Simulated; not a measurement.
All-electron atom: Og in [Rn] 5f14 6d10 7s2 7p6 (a chosen configuration; the ground configuration is not known). Method: non-relativistic Kohn-Sham, LDA (Slater exchange, Perdew-Wang correlation), spin-polarised, spherical densities, point nucleus; relativity is left out, which matters for an element this heavy; computed with a radial shooting solver on a logarithmic mesh with Libxc functionals.

Normalised radial functions P(r) = r R(r), r in bohr:

```
   r/bohr * 7s, o 7p (the largest magnitude, 0.783, reaches the edge; | marks zero, & curves that meet)
 0.002078                             o*
 0.002419                             o *
 0.002839                             o *
 0.003332                             o *
  0.00391                             o *
 0.004552                             o *
 0.005342                             |o*
 0.006268                             |o*
 0.007356                             |o*
 0.008564                             |o*
  0.01005                             |o*
  0.01179                             |*o
  0.01384                             |*o
  0.01624                             *  o
  0.01891                            *|  o
  0.02219                           * |  o
  0.02604                          *  |  o
  0.03056                         *   |  o
  0.03557                         *   | o
  0.04174                          *  |o
  0.04899                           * o
  0.05749                            o*
  0.06692                          o  | *
  0.07853                         o   |   *
  0.09216                         o   |    *
   0.1082                          o  |    *
   0.1259                            o|  *
   0.1478                            *| o
   0.1734                        *    |    o
   0.2035                      *      |     o
   0.2369                       *     |    o
    0.278                           * |o
   0.3262                         o   |   *
   0.3828                      o      |        *
   0.4492                     o       |        *
    0.523                         o   |   *
   0.6137                         *   | o
   0.7202                  *          |       o
   0.8452               *             |           o
   0.9839                  *          |          o
    1.155                           * |    o
    1.355                          o  |        *
     1.59                o            |                   *
    1.851         o                   |                         *
    2.172     o                       |                          *
    2.549     o                       |                       *
    2.992        o                    |                  *
    3.483            o                |            *
    4.087                 o           |       *
    4.796                     o       |   *
    5.628                        o    | *
    6.552                           o |*
    7.689                            o*
    9.023                             &
```

7s: eigenvalue -15.076 eV, 6 radial nodes at r = 0.0161, 0.0589, 0.141, 0.290, 0.572, 1.19 bohr, <r> = 2.35 bohr, 90 % of the charge inside 3.37 bohr. 7p: eigenvalue -7.454 eV, 5 radial nodes at r = 0.0499, 0.134, 0.289, 0.587, 1.28 bohr, <r> = 2.80 bohr, 90 % of the charge inside 4.10 bohr.

Run time: the calculation behind this took 0.39 s (wall time) on one thread (processor not recorded).
